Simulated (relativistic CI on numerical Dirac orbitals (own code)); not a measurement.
**One change at a time: Md LXXVIII**

Base calculation: Dirac-Coulomb-Breit CI, separate exchange-only KLI orbitals for each configuration, model QED (radiative potential, 1s self-energy scaled to tabulated hydrogen-like ionisation energies), unscaled Slater integrals.

Configurations in the expansion (outside the closed core [Ne]): 3s2.3p6.3d6, 3s2.3p5.3d7, 3s2.3p4.3d8, 3s.3p6.3d7, 3p6.3d8, 3s.3p5.3d8, 3s2.3p6.3d5.4s, 3s2.3p6.3d5.4p, 3s2.3p4.3d7.4s, 3s2.3p6.3d5.4d, 3s2.3p5.3d6.4s, 3s2.3p6.3d5.4f, 3s2.3p4.3d7.4p, 3s2.3p4.3d7.4d, 3s2.3p5.3d6.4p, 3s2.3p6.3d4.4s2, 3s.3p5.3d7.4s, 3s2.3p5.3d6.4d, 3s2.3p6.3d5.5s, 3s.3p6.3d6.4s, 3s2.3p5.3d5.4s2, 3p6.3d7.4s, 3p6.3d7.4d, 3s.3p6.3d5.4s2. Levels of other configurations are missing.

The lowest level and the first level of each name with at least 55 % of one term (blank where a level has no safe partner in the second run):

```csv
Level,Base (eV),Shift (eV)
3s2.3p6.3d6 3F_4,0.00,0.00
3s2.3p6.3d6 3P_0,45.18,+2.09
3s2.3p6.3d6 3H_6,304.23,-1.46
3s2.3p6.3d6 3G_5,305.45,-1.10
3s2.3p6.3d6 3F_3,345.26,+0.46
3s2.3p6.3d6 3P_1,345.52,+0.70
3s2.3p6.3d6 5D_2,597.92,-0.68
3s2.3p6.3d6 5D_0,601.67,-0.47
3s2.3p6.3d6 3H_5,609.78,-1.41
3s2.3p6.3d6 1I_6,612.76,-1.73
3s2.3p6.3d6 1S_0,709.99,+2.11
3s2.3p5.3d7 3P°_0,805.72,
3s2.3p5.3d7 3F°_4,829.69,
3s2.3p5.3d7 5G°_5,1092.82,
```

At this charge energies of transitions that change n are usually good to better than 1 %, and those within a shell (Δn = 0) to a few per cent.

Problem. One thing was changed in a second run, which moved the levels as shown. Which?
A. only the first configuration
B. Breit term removed
C. P86 correlation estimate
D. QED terms removed

Solution. A. Only the first configuration. With fewer configurations the levels that remain lose their mixing partners.

LS names give the leading component of a level, which can be under half, so a name can repeat, a term be missing and a line seem to break the LS rules.

Cost: of two timed runs behind this, the shorter needed 0.04 s of wall time and the longer 19 s, on one thread (processor not recorded).
